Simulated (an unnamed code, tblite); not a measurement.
Series CpRu(CO)2X: E(high spin) − E(low spin) (eV) at several levels, gas phase, relaxed structures; the unnamed code, xTB through tblite. Each state is relaxed at the level in the geometry column; the other columns are single points. Core potentials for Ru in the def2 sets, no spin–orbit coupling. xTB has no spin-polarisation term. Singlets are spin-restricted. Names give formal oxidation states. The structures are stationary points that may keep the symmetry of their start.

```
                    species              state            geometry  GFN1-xTB  GFN2-xTB  PBE-D4/def2-TZVP  r2SCAN-D4/def2-TZVP  PBE0-D4/def2-TZVP
  RuCp(CO)2(CN) (C8H5NO2Ru)  triplet − singlet  r2SCAN-D4/def2-SVP      2.25      2.39              2.49                 2.44               2.58
 RuCp(CO)2(PH2) (C7H7O2PRu)  triplet − singlet     PBE-D4/def2-SVP      2.14      1.97              2.05                 1.98               2.08
RuCp(CO)2(vinyl) (C9H8O2Ru)  triplet − singlet    PBE0-D4/def2-SVP      2.13      2.21              2.30                 2.23               2.38
    RuCp(CO)2Et (C9H10O2Ru)  triplet − singlet     PBE-D4/def2-SVP      2.18      2.28              2.37                 2.33               2.43
```

Over the 4 species that have every level, the mean is 2.18 at GFN1-xTB, 2.21 at GFN2-xTB, 2.30 at PBE-D4/def2-TZVP, 2.25 at r2SCAN-D4/def2-TZVP, 2.37 at PBE0-D4/def2-TZVP.

The unnamed code was a development build.
